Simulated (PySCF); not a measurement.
Calculation: ωB97X-D3(BJ)/def2-TZVP // PBE0-D3(BJ)/def2-SVP run with PySCF 2.14.0. Isolated molecules, 0 K electronic values unless said otherwise. One relaxed conformer stands for a flexible species; it need not be the lowest. Delta-SCF ions had no search for a lower state. Excitations are Tamm–Dancoff values on a coarser integration grid. The basis has no diffuse functions, so Rydberg states are missing or too high.

Reference species (SMILES): `C1=[CH][GeH2][C](c2cccs2)=C1` (Ge–C–C–S torsion 180°) (neutral, multiplicity 1).

T1 excitation (TDA): 2.21 eV
S1 excitation (TDA): 3.93 eV
vertical electron affinity (Delta-SCF): 0.33 eV

After one change: the T1 excitation (TDA) goes up by 0.58 eV; the S1 excitation (TDA) rises by 0.51 eV; the vertical electron affinity (Delta-SCF) decreases by 0.53 eV.

Q: Name the change that produced these shifts. The new species is one of these.
A. `c1csc(-c2cccs2)c1` (S–C–C–S torsion 180°)
B. `C=C1C=CC=C1c1cccs1` (C–C–C–S torsion 143°)
C. `C1=CCC(c2cccs2)=C1` (C–C–C–S torsion 0°)
D. `C1=[CH][SnH2][C](c2cccs2)=C1` (Sn–C–C–S torsion 0°)

A: A, `c1csc(-c2cccs2)c1` (S–C–C–S torsion 180°)
